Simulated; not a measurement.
`[SiH3]/N=C1\C[SiH2]1` + `OCF` → `FCO[SiH3]` + `N=C1C[SiH2]1`  (ligand exchange at the Si–N bond)

Gas-phase electronic energies from the program, PBE0-D4/def2-TZVP geometries. CBS: MP2 limit from def2 TZ/QZ plus the TZ coupled-cluster correction, frozen cores. Functionals use def2-TZVPP. B3LYP here is the variant with VWN-RPA as its local correlation; programs differ in this. One conformer a species, not always the lowest.

Task: Is it downhill or uphill in electronic energy at CCSD(T)/CBS, and by how much? (Best estimate.)

Result: Computed: Downhill: ΔE = -0.48 eV.

Task: What do these levels give: PBE-D4, PBE0-D4, r2SCAN, B3LYP, MP2/def2-TZVPP, SCS-MP2/def2-TZVPP, CCSD(T)/def2-TZVPP, HF/def2-QZVPP, MP2/def2-QZVPP, SCS-MP2/def2-QZVPP, MP2/CBS(def2), CCSD/CBS(def2)? (Best estimate.)

Result: The calculation gave: PBE-D4 -0.38, PBE0-D4 -0.41, r2SCAN -0.46, B3LYP -0.50, MP2/def2-TZVPP -0.46, SCS-MP2/def2-TZVPP -0.50, CCSD(T)/def2-TZVPP -0.49, HF/def2-QZVPP -0.60, MP2/def2-QZVPP -0.46, SCS-MP2/def2-QZVPP -0.50, MP2/CBS(def2) -0.46, CCSD/CBS(def2) -0.51 eV.

Largest T1 diagnostic among the species: 0.014.

From PBE to PBE0 (25 % exact exchange), in def2-TZVPP and without D4, ΔE moves by −0.03 eV. In def2-TZVPP, CCSD(T) changes the Hartree–Fock value by +0.11 eV (the triples alone add +0.03 eV) and MP2 changes it by +0.13 eV.

Wall-clock times of runs on species here (6 to 12 atoms): PBE-D4/def2-TZVPP single point (4 runs), 0.85 to 2.9 s each on 2 to 4 threads; PBE0-D4/def2-TZVP vibrational analysis (3 runs), 24 s to 2.1 min each on 2 threads. They ran on Arm Neoverse V1 or Intel Xeon Platinum 8375C (where recorded). Some hosts were shared, so the times are rough. The program was a development build.
